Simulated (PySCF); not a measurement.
C₂H₃ClSi (SMILES C#C[SiH2]Cl), singlet, geometry from GFN2-xTB; BHANDHLYP/def2-SVP (PySCF).

This input is right and runs as meant.

Input for PySCF:
```python
from pyscf import gto, scf, dft

mol = gto.M(
    atom='''
Si   -0.43517980   -0.50724299    0.49759953
Cl   -1.17150574    0.88867588   -0.76748157
C     1.40900812   -0.48127805    0.37387022
C     2.60739201   -0.45170414    0.28159656
H    -0.92137707   -1.82075858    0.08377788
H    -0.82551567   -0.15931994    1.86125154
H     3.65660675   -0.42811639    0.20296317
''',
    basis='def2-svp',
    verbose=4,
)

mf = dft.RKS(mol)
mf.xc = 'bhandhlyp'
mf.kernel()
```

It converges to -827.34636 Eh.

Edit:
```diff
 mf = dft.RKS(mol)
-mf.xc = 'bhandhlyp'
+mf.xc = '0.5*HF + B88, LYP'
 mf.kernel()
```

Question: Predict the outcome of the edited job.

Answer: The exchange weights add up to more than one. The run ends without an error, but with the wrong result: -857.22810 Eh against -827.34636 Eh for the correct input (-29.88 Eh). Signs: functional in use 0.5*HF + B88, LYP in place of bhandhlyp.

Edit:
```diff
 mf = dft.RKS(mol)
-mf.xc = 'bhandhlyp'
+mf.xc = '50*HF + 0.5*B88, LYP'
 mf.kernel()
```

Question: What happens when this is run?

Answer: Exact exchange was typed in per cent. The run doesn't converge: `SCF not converged.`.
